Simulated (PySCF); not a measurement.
Geometry:
| atom | x (Å) | y (Å) | z (Å) |
| --- | --- | --- | --- |
| C1 | 3.840 | -1.174 | -0.144 |
| O2 | 3.440 | 0.054 | -0.694 |
| Si3 | 2.037 | 0.833 | -0.337 |
| O4 | 0.790 | -0.207 | -0.752 |
| C5 | -0.537 | -0.099 | -0.526 |
| C6 | -1.333 | -1.230 | -0.737 |
| C7 | -2.706 | -1.164 | -0.524 |
| C8 | -3.302 | 0.024 | -0.098 |
| C9 | -2.508 | 1.149 | 0.111 |
| C10 | -1.132 | 1.095 | -0.102 |
| H11 | 3.834 | -1.154 | 0.961 |
| H12 | 4.867 | -1.389 | -0.476 |
| H13 | 3.186 | -1.997 | -0.479 |
| H14 | 2.011 | 2.066 | -1.163 |
| H15 | 1.921 | 1.132 | 1.122 |
| H16 | -0.850 | -2.150 | -1.071 |
| H17 | -3.318 | -2.054 | -0.694 |
| H18 | -4.380 | 0.071 | 0.069 |
| H19 | -2.961 | 2.087 | 0.441 |
| H20 | -0.521 | 1.988 | 0.055 |

Geometry: PBE0-D3(BJ)/def2-SVP; GIAO absolute shieldings from PySCF 2.14.0 with density-fitted response routines, gas phase, non-relativistic, averaged over equivalent atoms.

At HF/pcSseg-1 (227 basis functions, 17 s wall time on 1 thread of an Intel Xeon 6975P-C, shared host):
| atoms | σ (ppm) |
| --- | --- |
| C5 | 28.0 |
| C7/C9 | 51.1 |
| C8 | 64.4 |
| C6/C10 | 68.1 |
| C1 | 142.6 |
| O4 | 247.6 |
| O2 | 337.8 |
| Si3 | 430.8 |
| H17/H19 | 24.14 |
| H18 | 24.61 |
| H16/H20 | 24.76 |
| H14/H15 | 27.24 |
| H11/H12/H13 | 28.06 |

**Question.** Estimate the result of repeating the calculation with PBE0/pcSseg-1.

**Answer.** 
| atoms | σ at PBE0/pcSseg-1 | change |
| --- | --- | --- |
| C5 | 23.7 | -4.3 |
| C7/C9 | 49.0 | -2.1 |
| C8 | 58.4 | -6.0 |
| C6/C10 | 62.1 | -6.0 |
| C1 | 131.1 | -11.5 |
| O4 | 206.0 | -41.6 |
| O2 | 310.8 | -27.0 |
| Si3 | 381.5 | -49.3 |
| H17/H19 | 23.91 | -0.23 |
| H18 | 24.23 | -0.38 |
| H16/H20 | 24.46 | -0.30 |
| H14/H15 | 26.18 | -1.06 |
| H11/H12/H13 | 27.45 | -0.61 |

The largest change is at Si3 (silicon bonded to 2 O, 2 H). Cost: 227 basis functions, 37 s wall time on 1 thread of an Intel Xeon 6975P-C, shared host. The order of the carbon signals is the same at both levels.
